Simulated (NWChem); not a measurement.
CH7BS; SMILES of its parts BC.S

```xyz
10

B     -0.7779    -0.6646     0.0000
H     -1.4503    -0.5533     1.0159
H     -1.4503    -0.5533    -1.0159
C      0.3725    -1.7750     0.0000
H      1.0214    -1.7453    -0.8925
H     -0.1073    -2.7691     0.0000
H      1.0214    -1.7453     0.8925
S      0.0416     1.1937     0.0000
H      0.9770     1.1198     0.9773
H      0.9770     1.1198    -0.9773
```
Atoms are numbered in this order, from 1.

Results from NWChem. The geometry was optimised at PBE0/def2-SVP. Total energies compare along this basis series because the functional is fixed.

```
level            basis functions  energy (Ha)  highest occupied level (eV)  orbital gap (eV)  dipole (D)
---------------  ---------------  -----------  ---------------------------  ----------------  ----------
PBE/cc-pVDZ                   81    -465.0524                        -6.59              5.61        3.61
PBE/aug-cc-pVDZ              136    -465.0619                        -6.77               ___         ___
PBE/cc-pVTZ                  192    -465.0977                        -6.78              5.57        3.41
```

### Question
Fill in the missing entries.

### Answer

- PBE/aug-cc-pVDZ, orbital gap (eV): 5.43
- PBE/aug-cc-pVDZ, dipole (D): 3.36
